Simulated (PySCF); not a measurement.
Spectrum to structure. Theory: PySCF, TDDFT PBE0/def2-SVPD, vertical, gas phase, core orbitals frozen in the response. Geometries: GFN2-xTB, one conformer each.

```
state  E (eV)  λ (nm)       f
   S1    7.16   173.3   0.022
   S2    7.42   167.1   0.017
   S3    7.61   162.9   0.071
   S4    7.86   157.8   0.012
   S5    7.86   157.7  0.0067
   S6    7.97   155.6   0.063
   S7    8.05   154.0   0.055
   S8    8.08   153.4   0.162
```

Triplets computed (Tamm–Dancoff): 6.26, 6.40, 7.09 eV.

Orbital energies (eV): HOMO-3 -9.86, HOMO-2 -9.44, HOMO-1 -9.03, HOMO -8.63, LUMO -0.28, LUMO+1 0.00, LUMO+2 0.31.

Question: Which candidate is it? All have the formula CH8F2Si3.
A. `[SiH3][C@@H]([Si@@H]([SiH3])F)F`
B. `F[C@@H]([SiH3])[Si@@H](F)[SiH3]`
C. `F[SiH](F)C[SiH2][SiH3]`
D. `[SiH3][Si@]([SiH2]F)(C)F`
E. `FC(F)[SiH]([SiH3])[SiH3]`

Answer: C. Its S1, at 7.16 eV, is the highest among the candidates; the nearest of the others has S1 at 6.46 eV. S1 is HOMO→LUMO (91%). Löwdin shares by element: HOMO silicon 65% or more, carbon 9%, hydrogen 6% or more (atoms not listed hold the other 21%); LUMO silicon 49% or more, carbon 10%, hydrogen 7% or more (atoms not listed hold the other 34%). At the same level the other candidates give, for their lowest levels:
- `FC(F)[SiH]([SiH3])[SiH3]`: 6.46 eV (f 0.004); 6.69 eV (f 0.106); 6.79 eV (f 0.046); 6.91 eV (f 0.163); 7.19 eV (f 0.017); T1 5.68 eV; HOMO -8.41, LUMO -0.86 eV
- `C[Si@](F)([SiH3])[SiH2]F`: 5.46 eV (f 0.095); 5.91 eV (f 0.008); 6.42 eV (f 0.102); 6.89 eV (f 0.004); 7.03 eV (f 0.066); T1 4.63 eV; HOMO -8.18, LUMO -1.52 eV
- `F[C@@H]([SiH3])[Si@H](F)[SiH3]`: 5.82 eV (f 0.053); 6.63 eV (f 0.082); 6.66 eV (f 0.012); 7.04 eV (f 0.012); 7.49 eV (f 0.013); T1 5.26 eV; HOMO -8.15, LUMO -1.00 eV
- `F[C@@H]([SiH3])[Si@@H](F)[SiH3]`: 5.92 eV (f 0.035); 6.37 eV (f 0.011); 6.74 eV (f 0.047); 7.14 eV (f 0.019); 7.21 eV (f 0.001); T1 5.41 eV; HOMO -8.31, LUMO -1.01 eV

Shape of the structure used: `[F:1][SiH:2]([F:3])[CH2:4][SiH2:5][SiH3:6]`: F1–Si2–C4–Si5 71°, Si2–C4–Si5–Si6 -62°.

Run times: 5 timed runs behind this (TDDFT PBE0/def2-SVPD; inputs of 14 atoms) took 21 to 68 s of wall time each (median 40 s), on one thread of various Arm Neoverse and Intel Xeon processors. The hosts were shared with other jobs.
